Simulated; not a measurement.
Wavefunction ladder for C$_{2}$H$_{4}$BrNO (`C/N=C(/O)Br`)

```xyz
9

C     0.477   -1.250   -0.152
N    -0.351   -0.120   -0.481
C    -0.321    0.943    0.160
O    -1.072    2.010   -0.114
Br    0.786    1.317    1.675
H     1.541   -0.997   -0.211
H     0.274   -2.057   -0.855
H     0.275   -1.612    0.861
H    -1.608    1.766   -0.883
```

The species carries charge 0 and has multiplicity 1. Correlated methods include outer-core shells of Br, which these sets cover unevenly. Scalar relativity is left out up to krypton. The geometry is a stationary point of PBE0-D4/def2-TZVP. It is one conformer, not always the lowest. Frozen core, restricted reference, the Gaussian-basis code of the program.

```
     basis      HF (Eh)  MP2 corr.
  def2-SVP  -2779.29794   -0.85377
def2-TZVPP  -2779.85961   -1.04929
def2-QZVPP  -2779.91840   -1.42164
```

(1) Estimate the CCSD correlation energy and the (T) correction in each basis where they were run (hartree).

## Answers

(1) 
```
     basis  CCSD corr.       (T)
  def2-SVP    -0.87903  -0.02744
def2-TZVPP    -1.06656  -0.04559
```

Wall-clock times of runs on this molecule (9 atoms): PBE0-D4/def2-SVP single point, 1.2 s; PBE0-D4/def2-QZVPP single point, 9.5 s; PBE0-D4/def2-TZVP relaxation, 24 s; PBE0-D4/def2-TZVP vibrational analysis, 2 min. They ran on 4 threads of Arm Neoverse V2. The hosts were shared with other jobs. The program was a development build.
